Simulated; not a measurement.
Reactions of `CC([SiH3])=CN`.

Computed with an electronic-structure code on PBE0-D4/def2-TZVP structures; ΔE is electronic, products minus reactants. CCSD(T)/CBS adds triple-zeta CCSD(T) − MP2 to the extrapolated MP2 energy (def2 sets, frozen cores). This one scheme is used for every species. Double bonds are as drawn, so ΔE can hold a change between cis and trans. DFT in def2-TZVPP. def2 core potentials past Kr. For I, Y outer-core shells are correlated without core-valence functions, which leaves a few kJ/mol of doubt a bond. Each species was taken in one conformer, which may not be the lowest.

```
                                                                            reaction  CCSD(T)/CBS(def2) (kJ/mol)
                     `C/C([SiH3])=C\N` + `C[SiH2]SS` → `C[SiH2]SSC` + `N/C=C/[SiH3]`                          -2
`C/C([SiH3])=C\N` + `C[N](C)[Y]([OH])[OH]` → `C[N](C)[Y]([OH])[O][SiH3]` + `C/C=C/N`                        -103
                       `C/C([SiH3])=C\N` + `COC(C)=O` → `CC(=O)O[SiH3]` + `CC(C)=CN`                           ?
                   `C/C([SiH3])=C\N` + `C[SiH](C)I` → `C[SiH]([SiH3])I` + `CC(C)=CN`                          47
                       `C/C([SiH3])=C\N` + `OB(Cl)CF` → `FCB(Cl)O[SiH3]` + `C/C=C/N`                           ?
                               `C/C([SiH3])=C\N` + `OBCl` → `[SiH3]OBCl` + `C/C=C/N`                           ?
                   `C/C([SiH3])=C\N` + `N[SiH2]SS` → `N[SiH2]S[SiH3]` + `C/C(S)=C/N`                         -60
                                                    `C/C([SiH3])=C\N` → `CC(C)[Si]N`                         -53
                         `C/C([SiH3])=C\N` + `NC(O)=S` → `OC(=S)N[SiH3]` + `C/C=C/N`                         -44
           `C/C([SiH3])=C\N` + `C=C[Si](O)(O)O` → `C=C[Si](O)(O)O[SiH3]` + `C/C=C/N`                         -91
```

Fill in the missing values. (An estimate is asked.)

The program gave: `C/C([SiH3])=C\N` + `COC(C)=O` → `CC(=O)O[SiH3]` + `CC(C)=CN`: -121.6 kJ/mol; `C/C([SiH3])=C\N` + `OB(Cl)CF` → `FCB(Cl)O[SiH3]` + `C/C=C/N`: -88.1 kJ/mol; `C/C([SiH3])=C\N` + `OBCl` → `[SiH3]OBCl` + `C/C=C/N`: -72.9 kJ/mol.

Largest T1 diagnostic: 0.016, for `NC(O)=S`.

Wall-clock times of runs on species here (5 to 17 atoms): PBE0-D4/def2-TZVPP single point (24 runs), 0.95 to 8.5 s each on 2 to 4 threads, plus one NVIDIA H100 GPU for 4 of the runs; PBE0-D4/def2-TZVP vibrational analysis (15 runs), 42 s to 3.7 min each on 2 to 4 threads, plus one NVIDIA H100 GPU for 2 of the runs. They ran on various AMD EPYC and Arm Neoverse processors (where recorded). Some hosts and some GPUs were shared with other jobs. The program was a development build.
